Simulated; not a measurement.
Values are calculated unless marked as measured or tabulated.
Q: The mean radii <r> (bohr) of the occupied orbitals of an atom or ion are listed with their occupations. Level of theory: scalar-relativistic Kohn-Sham, r2SCAN, spin-polarised, spherical densities, finite nucleus; meta-GGA in the generalised Kohn-Sham scheme; Fermi nuclear charge, rms radius of each element as measured or else 0.836 A^(1/3) + 0.57 fm (a radial shooting solver on a logarithmic mesh with Libxc functionals).

orbital  occ.      <r>
1s up       1  0.01200
1s down     1  0.01200
2s up       1  0.05012
2s down     1  0.05007
2p up       3  0.04785
2p down     3  0.04778
3s up       1   0.1257
3s down     1   0.1259
3p up       3   0.1300
3p down     3   0.1304
3d up       5   0.1174
4s up       1   0.2435
4s down     1   0.2442

Name the element and its charge. Open shells, if any, are filled with parallel spins first.

A: Z = 100, fermium, charge +75: Fm75+ in [Ar] 3d5 4s2. The 1s radius gives Z: for a bare nucleus <r> = (2 gamma + 1)/(2Z) with gamma = sqrt(1 - (Z/c)^2), 0.01184 bohr for Z = 100, and screening makes it slightly larger (0.01200 here). The occupations add up to 25, and the charge is Z minus that.

Cost: the calculation behind this took 0.17 s (wall time) on one thread (processor not recorded).
